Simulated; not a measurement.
Ideal-gas functions of CH4ClOSV (`[CH3][V]([OH])(=[S])[Cl]`) at 400 K and 1 bar, from a frequency run at PBE0-D4/def2-TZVP.

Molar mass 150.51 g/mol, point group C1 (symmetry number 1), electronic degeneracy 1, moments of inertia 193.13, 283.276, 324.131 u Å². Harmonic wavenumbers (cm⁻¹, unscaled): 145, 155, 175, 188, 198, 221, 402, 456, 553, 574, 609, 625, 697, 816, 1159, 1403, 1411, 3037, 3146, 3172, 3888.

Use S(trans) = R[1.5 ln M + 2.5 ln T − 1.1517]; rotational temperatures θ = 24.2544 K / I; S(rot) = R[ln(√π/σ · √(T³/θAθBθC)) + 1.5]; for each mode x = 1.438777 ν̃/T, S = R[x/(eˣ − 1) − ln(1 − e⁻ˣ)] and H = RT x/(eˣ − 1); 1 cm⁻¹ = 0.0119627 kJ/mol; R = 8.31446 J/(mol·K).

By hand: the entropy, in J/(mol·K).

Translation 177.5. Rotation: θ = 0.1256, 0.0856, 0.0748 K, giving 121.6. Vibration, mode by mode: 13.82, 13.28, 12.30, 11.72, 11.31, 10.44, 5.94, 5.07, 3.84, 3.62, 3.28, 3.13, 2.56, 1.82, 0.67, 0.33, 0.32, 0.00, 0.00, 0.00, 0.00, in all 103.5. Electronic 0.0. Sum 402.6 J/(mol·K).

By hand: H − E and G − E in kJ/mol, counted from the electronic energy.

Zero-point energy ½ × 23030 × 0.0119627 = 137.8; thermal vibration 22.6; translation, rotation and pV give 4 RT = 13.3. H − E = 173.7 kJ/mol, and G − E = 173.7 − 400 × 402.6/1000 = 12.7 kJ/mol.

Vibration gives 26 % of the entropy, 13.8 J/(mol·K) of it from the mode under 150 cm⁻¹: soft modes count most, and the harmonic formula is weakest for them. The sum counts one conformer and one mirror image; others add a mixing term.

Wall times of runs on this molecule (9 atoms): PBE0-D4/def2-TZVP relaxation, 30 s; PBE0-D4/def2-TZVP vibrational analysis, 2.5 min. They ran on 4 threads of Intel Xeon at 2.6 GHz. The hosts were shared, and the program was a development build.
